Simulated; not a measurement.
Reactions of BH$_{5}$OSSi (`OBS[SiH3]`).

Calculated with an electronic-structure code (gas phase, PBE0-D4/def2-TZVP geometries, no zero-point term in ΔE). CCSD(T)/CBS adds triple-zeta CCSD(T) − MP2 to the extrapolated MP2 energy (def2 sets, frozen cores). This one scheme is used for every species. Functionals use def2-TZVPP. For Ge outer-core shells are correlated without core-valence functions, which leaves a few kJ/mol of doubt a bond. Scalar relativity is left out up to krypton. One conformer a species, not always the lowest.

| reaction | CCSD/CBS(def2) (kcal/mol) | MP2/CBS(def2) (kcal/mol) | B2PLYP (kcal/mol) |
| --- | --- | --- | --- |
| `OBS[SiH3]` + `S[CH2][GeH3]` → `[SiH3]S[CH2][GeH3]` + `OBS` | -1.5 | -1.5 | -1.3 |
| `OBS[SiH3]` + `F[SiH](F)Cl` → `OB[Si](F)(F)Cl` + `[SiH3]S` | 21.5 | 24.4 | 22.0 |
| `OBS[SiH3]` + `CCO` → `CCOBO` + `[SiH3]S` | -18.4 | -16.6 | -18.6 |
| `OBS[SiH3]` + H–F → `OBF` + `[SiH3]S` | -20.5 | -17.7 | -22.0 |
| `OBS[SiH3]` + `C=CS` → `C=CSBO` + `[SiH3]S` | -0.4 | -0.1 | -0.3 |
| `OBS[SiH3]` + NH₃ → `NBO` + `[SiH3]S` | -12.0 | -10.2 | -12.4 |
| `OBS[SiH3]` + `[BH2][AlH][OH]` → `[BH2][AlH][O][SiH3]` + `OBS` | -14.7 | -12.8 | -14.9 |
| `OBS[SiH3]` + `CCS` → `CCS[SiH3]` + `OBS` | -1.2 | -1.1 | -1.1 |
| `OBS[SiH3]` + `CSS` → `CSS[SiH3]` + `OBS` | -1.9 | -2.3 | -1.7 |
| `OBS[SiH3]` + `O[Si]F` → `F[Si]O[SiH3]` + `OBS` | -12.2 | -10.5 | -12.4 |

**Question.** Give the CCSD(T)/CBS values in the same order. (An estimate is asked.)

**Answer.** The program gave: -1.2, 22.2, -17.4, -19.1, -0.2, -10.8, -13.4, -1.0, -1.9, -11.1 kcal/mol.

Largest T1 diagnostic: 0.015, for `O[Si]F`.

Wall-clock times of runs on species here (2 to 12 atoms): PBE0-D4/def2-TZVPP single point (23 runs), 0.15 to 7.5 s each; PBE0-D4/def2-TZVP vibrational analysis (21 runs), 1.2 s to 6.6 min each. They ran on 2 to 4 threads of various AMD EPYC, Arm Neoverse and Intel Xeon processors (where recorded). Some hosts were shared with other jobs. The program was a development build.
